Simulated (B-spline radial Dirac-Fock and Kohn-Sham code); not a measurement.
Auger decay of the 3p3/2 hole in Ra²⁺

System: the Ra²⁺ ion in the configuration [Xe] 4f14 5d10 6s2 6p6.

Calculated with a B-spline atomic structure program, using one-electron (LDA, Dirac) transition rates at Dirac-Fock energies. Kinetic energies are configuration averages from the vacuum level; the two-hole energies are estimated from single-hole states.

| transition | kinetic energy (eV) | width (meV) | share (%) |
| --- | --- | --- | --- |
| M3-M5N5 | 11.66 | 946 | 8.7 |
| M3-M4N6 | 191.0 | 207 | 1.9 |
| M3-M4N7 | 197.6 | 298 | 2.7 |
| M3-M5N6 | 331.7 | 2590 | 23.7 |
| M3-M4O3 | 336.7 | 124 | 1.1 |
| M3-M5N7 | 341.6 | 3150 | 28.9 |
| M3-M5O1 | 379.5 | 271 | 2.5 |
| M3-M5O2 | 438.6 | 276 | 2.5 |
| M3-M5O3 | 479.5 | 309 | 2.8 |
| M3-M5O4 | 569.4 | 95.9 | 0.9 |
| M3-M5O5 | 575.6 | 141 | 1.3 |
| M3-M5P1 | 614.5 | 50.7 | 0.5 |
| M3-M5P3 | 640.5 | 47.8 | 0.4 |
| M3-N1N3 | 1637.4 | 77.4 | 0.7 |
| M3-N2N3 | 1784.5 | 97.8 | 0.9 |
| M3-N3N3 | 1964.2 | 125 | 1.1 |
| M3-N3N4 | 2207.9 | 188 | 1.7 |
| M3-N3N5 | 2244.1 | 243 | 2.2 |
| M3-N2N7 | 2388.8 | 62.0 | 0.6 |
| M3-N3N6 | 2561.7 | 179 | 1.6 |
| M3-N3N7 | 2570.7 | 205 | 1.9 |
| M3-N4N7 | 2813.1 | 56.5 | 0.5 |
| M3-N6N7 | 3167.1 | 207 | 1.9 |
| M3-N7N7 | 3176.0 | 82.3 | 0.8 |

Coster-Kronig rates are the weakest part of this model and often come out 1.5 to 2.5 times too large. The listed channels hold 92 % of the non-radiative rate. Summed by principal shells, of 10.9 eV in all: MMN 66.0 %, MNN 16.1 %, MMO 12.4 %, MNO 3.3 %, MMP 1.6 %, MNP 0.4 %.
